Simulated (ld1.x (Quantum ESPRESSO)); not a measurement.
**Building the ultrasoft potential for tin (revPBE, fully relativistic).**

Sn, ultrasoft, made with ld1.x (Quantum ESPRESSO) 7.5 (revPBE, fully relativistic). Core [Kr] 4d10, reference 5s1.5 5p2.5. Waves: 5s (bound): rcut 1.15, rcutus 1.60 bohr; 5s channel at 1.8 Ry: rcut 1.15, rcutus 1.60 bohr; 5p (bound): rcut 2.65, rcutus 2.90 bohr; 5p channel at 0.65 Ry: rcut 2.65, rcutus 2.90 bohr; 5d channel at 0.3 Ry: rcut 2.20, rcutus 2.75 bohr. Local part: all-electron potential smoothed inside 2.40 bohr (lloc = -1). Core correction: none. Augmentation charge: PSQ, inside the norm-conserving radii.

Open shells are filled in proportion to 2j + 1 (rel_dist='average').

All-electron outer shells of the reference configuration (revPBE, scalar-relativistic, ld1.x):

```
shell  level (eV)  outermost node (bohr)  outermost maximum (bohr)
   4p      -90.49                   0.41                      0.79
   4d      -26.58                   0.39                      0.88
   5s      -10.92                   0.98                      2.01
   5p       -3.96                   1.09                      2.55
```

Task: Does the generator finish with these settings?

Result: No. ld1.x (Quantum ESPRESSO) 7.5 stopped with "chargeps: negative rho": the pseudo-density turned negative during the self-consistent test, most likely because a state had been found with a wrong node count and its wave set to zero before. Before that it printed "Warning: n=1, l=0 expected 0 nodes, found 1".

The calculation behind this lasted 0.9 s of wall time on one thread (processor not recorded).
